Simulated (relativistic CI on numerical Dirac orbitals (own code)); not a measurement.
Computed by Dirac-Coulomb-Breit CI, orbitals from a KLI potential per configuration, model QED, unscaled Slater integrals (own radial code, finite nucleus).

CI space (outside the closed core 1s2): 2s²2p⁵, 2s2p⁶, 2s²2p⁴3s, 2s²2p⁴3p, 2p⁶3s, 2s²2p⁴3d, 2p⁶3p, 2p⁶3d, 2s2p⁵3s, 2s2p⁵3p, 2s2p⁵3d, 2s²2p⁴4s, 2s²2p⁴4p, 2s²2p⁴4d, 2s²2p⁴4f, 2s²2p³3s², 2s²2p³3s3p, 2s²2p⁴5s, 2s²2p³3s3d, 2s²2p⁴5p, 2s²2p³3p², 2s²2p⁴5d, 2s²2p⁴5f, 2s²2p⁴5g, 2s2p⁵4s, 2s²2p³3p3d, 2s2p⁵4p, 2s2p⁵4d, 2s2p⁴3s², 2s2p⁵4f, 2s²2p³3d², 2s2p⁴3s3p, 2s2p⁴3s3d, 2s2p⁴3p², 2s2p⁴3p3d, 2s2p⁵5s. Levels of other configurations are missing.

At this charge energies of transitions that change n are usually good to better than 1 %, and those within a shell (Δn = 0) to a few per cent.

Outline of the computed level scheme of Ac LXXXI. Lowest level of each configuration: 2s²2p⁵ ²P°3/2 at 0.0 eV; 2s2p⁶ ²S1/2 at 3977.0 eV; 2s²2p⁴3s ⁴P5/2 at 12239.2 eV; 2s²2p⁴3p ⁴P°3/2 at 12425.7 eV; 2s²2p⁴3d ⁴D3/2 at 13556.7 eV; 2s2p⁵3s ⁴P°5/2 at 16143.6 eV; 2s2p⁵3p ²D5/2 at 16336.0 eV.

Some strong electric-dipole decays among the lowest 45 levels: 2s²2p⁴3d ²P3/2 → 2s²2p⁵ ²P°3/2 (4.3e+15 s⁻¹); 2s²2p⁴3d ²D5/2 → 2s²2p⁵ ²P°3/2 (3.7e+15 s⁻¹); 2s²2p⁴3d ²D5/2 → 2s²2p⁵ ²P°3/2 (2.2e+15 s⁻¹); 2s²2p⁴3d ²P1/2 → 2s²2p⁵ ²P°3/2 (1.6e+15 s⁻¹); 2s2p⁵3p ²P1/2 → 2s²2p⁵ ²P°3/2 (1.2e+15 s⁻¹); 2s2p⁵3p ²D5/2 → 2s²2p⁵ ²P°3/2 (1.1e+15 s⁻¹); 2s²2p⁴3d ⁴P1/2 → 2s²2p⁵ ²P°3/2 (8.8e+14 s⁻¹); 2s2p⁵3p ²D3/2 → 2s²2p⁵ ²P°3/2 (7.0e+14 s⁻¹).

LS names give the leading component of a level, which can be under half, so a name can repeat, a term be missing and a line seem to break the LS rules.

The run behind this took 2.9 s (wall time) on one thread (processor not recorded).
